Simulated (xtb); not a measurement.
xtb input (GFN2-xTB):

```bash
xtb mol.xyz --gfn 2 --ohess tight --chrg 1 --uhf 1
```
mol.xyz:
```
4

Al    -0.00013822    -0.03083998    -0.03045338
H      0.63047690    -0.47234584     1.37381963
H     -0.34783929     1.49199287    -0.24437699
H     -0.36414973    -1.08946990    -1.08149338
```

End of the output:

```
optimized geometry written to: xtbopt.xyz

           -------------------------------------------------
          | TOTAL ENERGY               -2.035241182131 Eh   |
          | TOTAL ENTHALPY             -2.017143665030 Eh   |
          | TOTAL FREE ENERGY          -2.041069161961 Eh   |
          | GRADIENT NORM               0.000057477716 Eh/α |
          | HOMO-LUMO GAP               4.990136894902 eV   |
           -------------------------------------------------

------------------------------------------------------------------------
------------------------------------------------------------------------
 total:
 SCF:
 ANC optimizer:
 analytical hessian:
```
